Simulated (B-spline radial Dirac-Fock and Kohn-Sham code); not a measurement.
X-ray scattering factor of Lr²⁷⁺

System: lawrencium as Lr²⁷⁺, configuration 1s2 2s2 2p6 3s2 3p6 3d10 4s2 4p6 4d10 4f14 5s2 5p6 5d8.

These are calculated numbers from a B-spline atomic structure program; the model is configuration-average Dirac-Fock orbitals. f₀ is the Fourier transform of the spherical electron density, S the Waller-Hartree incoherent function, and s = sin θ/λ.

| s (Å⁻¹) | f₀ | S |
| --- | --- | --- |
| 0 | 76.000 | 0.000 |
| 0.05 | 75.820 | 0.147 |
| 0.1 | 75.283 | 0.580 |
| 0.15 | 74.406 | 1.276 |
| 0.2 | 73.211 | 2.200 |
| 0.25 | 71.729 | 3.310 |
| 0.3 | 69.998 | 4.560 |
| 0.35 | 68.060 | 5.906 |
| 0.4 | 65.959 | 7.309 |
| 0.45 | 63.738 | 8.737 |
| 0.5 | 61.443 | 10.167 |
| 0.6 | 56.784 | 12.981 |
| 0.7 | 52.253 | 15.702 |
| 0.8 | 48.037 | 18.331 |
| 0.9 | 44.234 | 20.870 |
| 1 | 40.869 | 23.307 |
| 1.1 | 37.914 | 25.618 |
| 1.2 | 35.312 | 27.781 |
| 1.4 | 30.912 | 31.621 |
| 1.6 | 27.243 | 34.880 |
| 1.8 | 24.090 | 37.722 |
| 2 | 21.393 | 40.294 |
| 2.5 | 16.596 | 45.995 |
| 3 | 13.940 | 50.873 |
| 3.5 | 12.239 | 54.878 |
| 4 | 10.762 | 57.999 |
| 5 | 8.078 | 62.331 |
| 6 | 6.231 | 65.270 |

f₀ starts at the number of electrons, 76, and has fallen to half at s ≈ 1.10 Å⁻¹. The sum of ⟨r²⟩ over the electrons is 9.814 bohr².
